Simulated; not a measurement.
Reactions of C3H9F3OSi2, SMILES `CO[SiH2]CC[Si](F)(F)F`.

Isolated molecules relaxed with PBE0-D4/def2-TZVP; ΔE leaves out vibrations. CCSD(T)/CBS is the MP2 limit (def2-TZVPP, def2-QZVPP) plus CCSD(T) − MP2 in def2-TZVPP, frozen cores. This one scheme is used for every species, atoms too. DFT in def2-TZVPP. No spin–orbit coupling; open shells (•) take unrestricted orbitals. Spin–orbit coupling would lower the free atoms: a little for C, F, O, Si. Bonds to Se are less sure, by a few kJ/mol each and by 10 to 20 or more in all where they break to atoms, as the def2 sets lack core-valence functions. Scalar relativity is left out up to krypton. One conformer a species, not always the lowest.

```json
{"reaction": "`CO[SiH2]CC[Si](F)(F)F` + `F[SiH](F)S` → `CO[SiH2]S[SiH](F)F` + `CC[Si](F)(F)F`", "PBE-D4 (kcal/mol)": "-18.8"}
{"reaction": "`CO[SiH2]CC[Si](F)(F)F` + H–F → `CO[SiH2]CF` + `C[Si](F)(F)F`", "PBE-D4 (kcal/mol)": "11.3"}
{"reaction": "`CO[SiH2]CC[Si](F)(F)F` + `C[SeH]` → `CO[SiH2][Se]C` + `CC[Si](F)(F)F`", "PBE-D4 (kcal/mol)": "-18.4"}
{"reaction": "`CO[SiH2]CC[Si](F)(F)F` + NH₃ → `CO[SiH2]N` + `CC[Si](F)(F)F`", "PBE-D4 (kcal/mol)": "-15.1"}
{"reaction": "`CO[SiH2]CC[Si](F)(F)F` + H₂ → `CC[Si](F)(F)F` + `CO[SiH3]`", "PBE-D4 (kcal/mol)": "-4.2"}
{"reaction": "`CO[SiH2]CC[Si](F)(F)F` + ethanol → `CCO[SiH2]OC` + `CC[Si](F)(F)F`", "PBE-D4 (kcal/mol)": "-25.6"}
{"reaction": "`CO[SiH2]CC[Si](F)(F)F` + CH₃NH₂ → `CN[SiH2]OC` + `CC[Si](F)(F)F`", "PBE-D4 (kcal/mol)": "-16.1"}
{"reaction": "`CO[SiH2]CC[Si](F)(F)F` → `CC[Si](F)(F)F` + `CO[SiH]`", "PBE-D4 (kcal/mol)": "39.8"}
{"reaction": "`CO[SiH2]CC[Si](F)(F)F` → 3 C• + 3 F• + 9 H• + O• + 2 Si•", "PBE-D4 (kcal/mol)": "1756.6"}
{"reaction": "`CO[SiH2]CC[Si](F)(F)F` + H₂ → `C[Si](F)(F)F` + `CO[SiH2]C`", "PBE-D4 (kcal/mol)": "-18.6"}
```

Question: Give the CCSD(T)/CBS values in the same order. (Estimate.)

Answer: the program gave: -19.2, 13.5, -18.6, -16.9, -5.5, -28.8, -17.7, 41.4, 1741.9, -19.9 kcal/mol.

Largest T1 diagnostic: 0.015, for `CO[SiH]`.

Wall-clock times of runs on species here (2 to 18 atoms): PBE-D4/def2-TZVPP single point (19 runs), 0.1 to 15 s each on 2 to 4 threads, plus one NVIDIA H100 GPU for 5 of the runs; PBE0-D4/def2-TZVP vibrational analysis (13 runs), 0.15 s to 2.1 min each on 2 to 4 threads, plus one NVIDIA H100 GPU for one of the runs. They ran on various AMD EPYC, Arm Neoverse and Intel Xeon processors (where recorded). Some hosts and some GPUs were shared with other jobs. The program was a development build.
